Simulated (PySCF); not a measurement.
# Telling isomers of C3H8N2Si apart by NMR

[PySCF: GIAO PBE0/pcSseg-1 shieldings; GFN2-xTB structure; in vacuum; single conformer; no relativistic terms; fast rotation and ring inversion assumed for equivalent nuclei]

Shifts are taken against calculated references (same method and geometry level): ¹H (31.72 ppm) and ¹³C (186.93 ppm) against TMS. Where no couplings were computed, multiplicities follow the n + 1 count of equivalent neighbours, and m marks all less simple cases (inequivalent or close neighbours, rings, F or P nearby). Shifts are as computed. Against solution values, carbons near 30 ppm lie about +3 ppm off and those near 130 ppm about +5 ppm. Of 1309 compounds with measured shifts, 239 miss one by over three times the rms of a fit or turn the order of signals round; such compounds aren't used in these exercises. OH and NH positions are gas-phase values without hydrogen bonding to other molecules.

(1) Tabulate the signals of `N[SiH](N)C1=CC1`, `[SiH3]N1CCC=N1`, `C[C@@H](C#N)[SiH2]N`, `C=C/C=N\[SiH2]N` and their relative energies.

(2) What is the quickest way to tell C[C@@H](C#N)[SiH2]N from C=C/C=N\[SiH2]N?

(3) What is the quickest way to tell N[SiH](N)C1=CC1 from C[C@@H](C#N)[SiH2]N?

(4) What is the quickest way to tell [SiH3]N1CCC=N1 from C=C/C=N\[SiH2]N?

Answers

(1) 
```json
{"SMILES": "N[SiH](N)C1=CC1", "carbon types": "1×C 1×CH 1×CH2", "δC": "136.7, 127.3, 6.4", "δH": "8.06 (t, 1H), 5.50 (s, 1H), 0.93 (m, 2H), 0.42 (br s, 4H)", "E rel. (kcal/mol)": "21.6"}
{"SMILES": "[SiH3]N1CCC=N1", "carbon types": "1×CH 2×CH2", "δC": "135.9, 47.5, 37.0", "δH": "6.18 (t, 1H), 4.90 (s, 3H), 3.45 (m, 2H), 2.92 (m, 2H)", "E rel. (kcal/mol)": "28.4"}
{"SMILES": "C[C@@H](C#N)[SiH2]N", "carbon types": "1×C 1×CH 1×CH3", "δC": "125.7, 15.1, 8.5", "δH": "4.92 (m, 1H), 4.80 (m, 1H), 1.93 (m, 1H), 1.40 (d, 3H), 0.16 (br s, 2H)", "E rel. (kcal/mol)": "0.0"}
{"SMILES": "C=C/C=N\\[SiH2]N", "carbon types": "2×CH 1×CH2", "δC": "173.2, 142.9, 136.9", "δH": "8.62 (d, 1H), 6.46 (m, 1H), 6.22 (m, 1H), 5.94 (m, 1H), 5.20 (s, 2H), 0.78 (br s, 2H)", "E rel. (kcal/mol)": "9.5"}
```

Energies are electronic energies at PBE0/pcSseg-1 on these geometries, without zero-point or thermal terms, each for the one conformer computed, which needn't be the lowest.

(2) Both give the same number of carbon signals, but DEPT or the intensities differ. The first has a nitrile carbon (C) at 125.7 ppm, the second a C=N carbon (CH) at 173.2 ppm. In the proton spectra the most deshielded non-exchanging signals are 4.92 (m, 1H) and 8.62 (d, 1H).

(3) Both give the same number of carbon signals, but DEPT or the intensities differ. The first has an alkene CH at 136.7 ppm, the second a methyl carbon (CH3) at 15.1 ppm. Their most deshielded carbons lie at 136.7 and 125.7 ppm. In the proton spectra the most deshielded non-exchanging signals are 8.06 (t, 1H) and 4.92 (m, 1H).

(4) Both give the same number of carbon signals, but DEPT or the intensities differ. The first has an sp3 CH2 bonded to N at 47.5 ppm, the second a terminal =CH2 carbon at 136.9 ppm. Their most deshielded carbons lie at 135.9 and 173.2 ppm. In the proton spectra the most deshielded non-exchanging signals are 6.18 (t, 1H) and 8.62 (d, 1H).

Cost: 4 timed runs behind this (PBE0/pcSseg-1 NMR shielding; inputs of 14 atoms) took 14 to 38 s of wall time each, on one thread of Arm Neoverse N1 (where recorded). Some hosts were shared with other jobs.
